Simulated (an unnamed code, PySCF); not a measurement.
Stretching the C1–Ga2 bond in CH5Ga (SMILES [CH3][GaH2]) (multiplicity 1 held, fragments rigid). Energies count from the point at 1.979 Å.
Geometry at that point (charge 0, multiplicity 1):
```xyz
7

C     -1.561    -0.123     0.001
Ga     0.413     0.030    -0.001
H     -1.989     0.499    -0.788
H     -1.901    -1.149    -0.131
H     -1.954     0.255     0.949
H      1.084     1.455     0.052
H      1.335    -1.246    -0.047
```

R- and RO- levels are restricted; in cc, def2 and unpolarised 6-31G sets they are followed outwards from rest. Unrestricted levels (U-) break spin symmetry where that is lower. Active spaces are followed from a long bond inwards. Left out are points that failed, MP2 points that dive below the minimum, coupled-cluster points behind a jump of the amplitudes or a sharp parting from full CI or MRCI, small-basis points behind a change of solution, and semi-empirical points at long bonds. Of the coupled-cluster curves, these end over 12 kcal/mol above U-CCSD(T), on another limit or by the restricted method's failure: R-CCSD/cc-pVTZ. Levels need not reach the same state.

Correlated levels freeze the cores. Filled d and f shells under p-block atoms count as core. Rows in LANL2DZ carry no dispersion term and start afresh at each structure. LANL2DZ brings its own core potentials from Na on.

Programs: unnamed code (Gaussian orbitals); PySCF for LANL2DZ rows.

Energies in kJ/mol.

| R (Å) | R-B3LYP/LANL2DZ | U-B3LYP/cc-pVTZ | R-MP2/cc-pVTZ | R-CCSD/cc-pVTZ | FIC-MRCISD+Q on CASSCF(2,2)/cc-pVTZ |
|---|---|---|---|---|---|
| 1.584 | 196 | 206 | 226 | 228 | 230 |
| 1.781 | 35 | 37 | 43 | 44 | 45 |
| 1.979 | 0 | 0 | 0 | 0 | 0 |
| 2.177 | 21 | 20 | 20 | 19 | 18 |
| 2.375 | 66 | 64 | 66 | 63 | 62 |
| 2.672 | 144 | 140 | 149 | 143 | 140 |
| 2.969 | 218 | 212 | 229 | 219 | 211 |
| 3.464 | 318 | 297 | 335 | 315 | 293 |
| 3.959 | 388 | 329 | 405 | 373 | 333 |
| 4.553 | 442 | 341 | 447 | 407 | 350 |
| 5.344 | left out | 344 | 448 | 425 | 355 |
| 6.334 | left out | 345 | 390 | 431 | 355 |

Doubts at one or more of the structures used: a spin-contaminated determinant (U-B3LYP/cc-pVTZ); a restricted determinant that unrestricted orbitals would lower (R-MP2/cc-pVTZ, R-CCSD/cc-pVTZ); other coupled-cluster roots lie near (R-CCSD/cc-pVTZ).

The unnamed code is a quantum-chemistry and plane-wave program.
